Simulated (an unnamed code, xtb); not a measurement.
Ranking isomers of C6H6O

5 gas-phase structures of C6H6O, from a drawn sample of its isomers (lower ones may exist). Each was relaxed with GFN2-xTB:

A. `O=C1C=CCC=C1`, a singlet
B. `O=C1C=CC=CC1`, a singlet
C. `Oc1ccccc1`, a singlet
D. `C=C1C=COC=C1`, a singlet
E. `C=C1CC=CC1=O`, a singlet

Problem. Estimate their order in r2SCAN-D4/def2-SVP energy at these geometries, lowest first.

Solution. Calculated order at r2SCAN-D4/def2-SVP: C (0.0), A (19.5), B (20.2), E (25.6), D (34.4) kcal/mol. Less than 1 kcal/mol parts A and B, so the order within that pair means little.

Energies above the lowest of each column, in kcal/mol; the last columns are at B3LYP-D3(BJ)/def2-SVP geometries and were run for some of them only (a dash: not run or not comparable):

```json
{"structure": "C", "GFN2-xTB": "0.0", "HF/STO-3G": "0.0", "r2SCAN-D4/def2-SVP": "0.0", "B3LYP-D3(BJ)/def2-SVP": "0.0", "CCSD(T)/def2-SVP + ΔMP2/def2-TZVPP": "0.0"}
{"structure": "A", "GFN2-xTB": "22.0", "HF/STO-3G": "22.3", "r2SCAN-D4/def2-SVP": "19.5", "B3LYP-D3(BJ)/def2-SVP": "18.4", "CCSD(T)/def2-SVP + ΔMP2/def2-TZVPP": "17.4"}
{"structure": "B", "GFN2-xTB": "20.0", "HF/STO-3G": "23.3", "r2SCAN-D4/def2-SVP": "20.2", "B3LYP-D3(BJ)/def2-SVP": "19.2", "CCSD(T)/def2-SVP + ΔMP2/def2-TZVPP": "19.0"}
{"structure": "E", "GFN2-xTB": "25.8", "HF/STO-3G": "25.5", "r2SCAN-D4/def2-SVP": "25.6", "B3LYP-D3(BJ)/def2-SVP": "–", "CCSD(T)/def2-SVP + ΔMP2/def2-TZVPP": "–"}
{"structure": "D", "GFN2-xTB": "24.0", "HF/STO-3G": "31.6", "r2SCAN-D4/def2-SVP": "34.4", "B3LYP-D3(BJ)/def2-SVP": "–", "CCSD(T)/def2-SVP + ΔMP2/def2-TZVPP": "–"}
```

Every level run on C puts it lowest or level with the lowest. Flexible structures stand in one conformer each, not always the lowest. Frequencies (GFN2-xTB) were run for A, B, C alone. ΔMP2 is the change of the MP2 energy from the smaller to the larger basis.

Over these structures GFN2-xTB departs from r2SCAN-D4/def2-SVP by 3.5 kcal/mol on average once a common shift is removed. The r2SCAN-D4/def2-SVP energy: about 4.2 s on a shared host (unnamed code).

Hardware used for the timed runs behind this: 2 threads of Intel Xeon at 2.5 GHz (Skylake/Cascade Lake). The machines were shared, and the unnamed code was a development build.
